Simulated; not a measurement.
Reactions of AlClGaH5OSi (`[SiH3][O][Al]([Cl])[GaH2]`).

Gas-phase electronic energies from the program, PBE0-D4/def2-TZVP geometries. CCSD(T)/CBS is the MP2 limit (def2-TZVPP, def2-QZVPP) plus CCSD(T) − MP2 in def2-TZVPP, frozen cores. This one scheme is used for every species, atoms too. Open shells (•) are unrestricted, without spin–orbit coupling. Spin–orbit coupling would lower the free atoms: a little for Al, Cl, O, Si; clearly for Ga. For Br, Ga outer-core shells are correlated without core-valence functions, so the limit isn't a true one: a few kJ/mol of doubt a bond, and 10 to 20 or more in all where bonds break to atoms. Scalar relativity is left out up to krypton. One conformer a species, not always the lowest.

Task: Order these by ΔE at CCSD(T)/CBS, lowest first. (An estimate is asked.)
A. `[SiH3][O][Al]([Cl])[GaH2]` + CH₄ → `[CH3][Al]([Cl])[O][SiH3]` + `[GaH3]`
B. `[SiH3][O][Al]([Cl])[GaH2]` + HBr → `[SiH3][O][Al]([Cl])[Br]` + `[GaH3]`
C. `[SiH3][O][Al]([Cl])[GaH2]` + H₂O → `[OH][Al]([Cl])[O][SiH3]` + `[GaH3]`
D. `[SiH3][O][Al]([Cl])[GaH2]` + CH₄ → `[CH3][Al]([Cl])[GaH2]` + silanol
E. `[SiH3][O][Al]([Cl])[GaH2]` → Al• + Cl• + Ga• + 5 H• + O• + Si•
F. `[SiH3][O][Al]([Cl])[GaH2]` + H₂S → `[SiH3][O][Al]([SH])[Cl]` + `[GaH3]`

Result: B (-121.5 kJ/mol), C (-94.1 kJ/mol), F (-75.9 kJ/mol), A (+34.1 kJ/mol), D (+171.6 kJ/mol), E (+3063.9 kJ/mol).

Largest T1 diagnostic: 0.018, for Al•.

Wall times of runs on species here (2 to 11 atoms): PBE0-D4/def2-TZVPP single point (12 runs), 0.2 to 5.5 s each on 2 to 4 threads; PBE0-D4/def2-TZVP vibrational analysis (12 runs), 0.8 s to 3.7 min each on 2 to 4 threads, plus one NVIDIA H100 GPU for one of the runs. They ran on various AMD EPYC, Arm Neoverse and Intel Xeon processors (where recorded). Some hosts and some GPUs were shared, and the program was a development build.
